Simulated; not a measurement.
Values are calculated unless marked as measured or tabulated.
Species: Pu LXXXIII. Configuration: [Ne] 3s2 (the NIST ground configuration).

Level of theory: Dirac Kohn-Sham, LB94 model potential, spin-unpolarised, spherical densities, finite nucleus; Fermi nuclear charge, rms radius 5.8948 fm (a radial shooting solver on a logarithmic mesh with Libxc functionals).

Energy parts (eV):
kinetic: 720077.68
electron-nucleus: -1296106.72
Hartree: 35898.83
(The LB94 potential has no energy functional, so no total or exchange-correlation energy is given.)

Orbitals (lengths in bohr, moments of r in powers of bohr; r(max) is where P^2 peaks; r(90%) holds 90 % of the orbital's charge):
\begin{tabular}{lrrrrrr}
orbital & occ. & eigenvalue (eV) & r(max) & <1/r> & r(90%) & small-component weight \\ \hline
1s1/2 & 2 & -130678.0 & 0.007808 & 127.5 & 0.0245 & 1.34e-01 \\
2s1/2 & 2 & -31046.39 & 0.04667 & 32.79 & 0.0854 & 3.24e-02 \\
2p1/2 & 2 & -30399.56 & 0.03297 & 32.78 & 0.0737 & 3.25e-02 \\
2p3/2 & 4 & -25992.87 & 0.04206 & 23.72 & 0.0869 & 2.75e-02 \\
3s1/2 & 2 & -12714.20 & 0.1263 & 12.97 & 0.194 & 1.30e-02 \\
\end{tabular}

The highest occupied level is 3s1/2 at -12714.2 eV. For comparison, the ionisation energy in NIST's Atomic Spectra Database is 12660 eV (theoretical). In exact Kohn-Sham theory the highest level is minus the ionisation energy; the functional's error, spin-orbit coupling or QED terms that a run lacks, the filling of open shells and the uncertainty of a tabulated value can all part the two.

The calculation behind this took 0.04 s (wall time) on one thread (processor not recorded).
